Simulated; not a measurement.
Results of a calculation; reference values are marked as such.
Mg IV, configuration [He] 2p5 3d2 (not the ground configuration).

Code: a radial shooting solver on a logarithmic mesh with Libxc functionals. Model: scalar-relativistic Kohn-Sham, BP86, spin-polarised, spherical densities, point nucleus; open shells are filled with parallel spins first.

Energy parts (hartree):
| part | energy |
|---|---|
| total | -187.44829 |
| kinetic | 187.77629 |
| electron-nucleus | -426.22586 |
| Hartree | 64.57670 |
| exchange-correlation | -13.57543 |

Orbitals (lengths in bohr, moments of r in powers of bohr; r(90%) holds 90 % of the orbital's charge):
| orbital | occ. | eigenvalue (hartree) | r(90%) | <r> | <r^4> |
|---|---|---|---|---|---|
| 1s up | 1 | -50.37279 | 0.233 | 0.1303 | 0.001357 |
| 1s down | 1 | -50.32211 | 0.233 | 0.1302 | 0.001351 |
| 2s up | 0 | -6.03749 | 0.990 | 0.6353 | 0.4069 |
| 2s down | 0 | -5.89116 | 0.992 | 0.6365 | 0.4095 |
| 2p up | 3 | -4.89361 | 0.969 | 0.5868 | 0.3795 |
| 2p down | 2 | -4.74116 | 0.972 | 0.5884 | 0.3837 |
| 3p up | 0 | -1.29141 | 2.95 | 1.977 | 31.46 |
| 3d up | 2 | -0.93690 | 3.20 | 2.067 | 42.69 |
| 4f up | 0 | -0.37785 | 6.46 | 4.345 | 713.6 |

The highest occupied level is 3d up at -25.494 eV. The configuration is held as typed, so some empty levels lie below it. The density falls to 0.001 e/bohr^3 at r = 3.63 bohr. Summed over all electrons, <r^2> = 12.16 bohr^2, which gives a Langevin (diamagnetic) susceptibility term of -9.63 x 10^-6 cm^3/mol.

The calculation behind this took 0.09 s on one thread (processor not recorded).
